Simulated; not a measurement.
Values are calculated unless marked as measured or tabulated.
Species: Es2+. Configuration: [Rn] 5f11. Code: a radial shooting solver on a logarithmic mesh with Libxc functionals. Model: scalar-relativistic Kohn-Sham, PBE, spin-polarised, spherical densities, finite nucleus; open shells are filled with parallel spins first (spin-orbit coupling, left out, can overturn this in heavy ions); Fermi nuclear charge, rms radius 5.85 fm (estimated from 0.836 A^(1/3) + 0.57 fm).

Normalised radial functions P(r) = r R(r), r in bohr:

| r | 5d down |
|---|---|
| 0.0005861 | 0.0000 |
| 0.0007879 | 0.0000 |
| 0.001059 | 0.0000 |
| 0.001413 | 0.0001 |
| 0.0019 | 0.0002 |
| 0.002554 | 0.0005 |
| 0.003406 | 0.0010 |
| 0.00458 | 0.0022 |
| 0.006158 | 0.0046 |
| 0.008213 | 0.0096 |
| 0.01104 | 0.0200 |
| 0.01485 | 0.0407 |
| 0.0198 | 0.0784 |
| 0.02662 | 0.1459 |
| 0.03579 | 0.2519 |
| 0.04774 | 0.3872 |
| 0.06418 | 0.5163 |
| 0.08629 | 0.5332 |
| 0.1151 | 0.3171 |
| 0.1547 | -0.1687 |
| 0.208 | -0.6674 |
| 0.2775 | -0.7071 |
| 0.373 | -0.0515 |
| 0.5015 | 0.8891 |
| 0.6689 | 1.3470 |
| 0.8994 | 1.0938 |
| 1.209 | 0.5515 |
| 1.613 | 0.1821 |
| 2.168 | 0.0349 |
| 2.915 | 0.0035 |
| 3.888 | 0.0002 |
| 5.227 | 0.0000 |

5d down: eigenvalue -144.98 eV, 2 radial nodes at r = 0.141, 0.379 bohr, <r> = 0.758 bohr, 90 % of the charge inside 1.10 bohr.

The calculation behind this took 0.39 s on one thread (processor not recorded).
